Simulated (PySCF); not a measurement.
The PySCF input:
```python
from pyscf import gto, scf, dft, solvent

mol = gto.M(
    atom='''
C     1.33510250   -0.09528060    0.22673874
C     0.09985543   -0.00933507    0.01502409
C    -1.26162943    0.07662158   -0.21991655
H     1.84969418   -1.01927691    0.48063991
H     2.03814019    0.73212016    0.18516993
H    -1.53115551    1.14594566   -0.22168693
H    -1.55586223   -0.34409227   -1.18535182
H    -1.84078752   -0.34673202    0.61015123
''',
    basis='def2-svp',
    charge=1,
    verbose=4,
)

mf = dft.RKS(mol)
mf.xc = 'pbe'
mf = mf.PCM()
mf.with_solvent.method = 'IEF-PCM'
mf.with_solvent.eps = 32.613
mf.with_solvent.lebedev_order = 11
mf.kernel()
```

Problem. What does this run give for the nuclear repulsion energy, HOMO-LUMO gap, number of basis functions, Mulliken (on the basis functions themselves) charges in atom order?

Solution. 
```json
{
  "nuclear_repulsion_energy": "65.2350 Eh",
  "HOMO-LUMO gap": "3.31 eV",
  "number_of_basis_functions": "67",
  "Mulliken (on the basis functions themselves) charges in atom order": "C1 -0.19, C2 0.24, C3 0.06, H4 0.20, H5 0.20, H6 0.18, H7 0.15, H8 0.16"
}
```
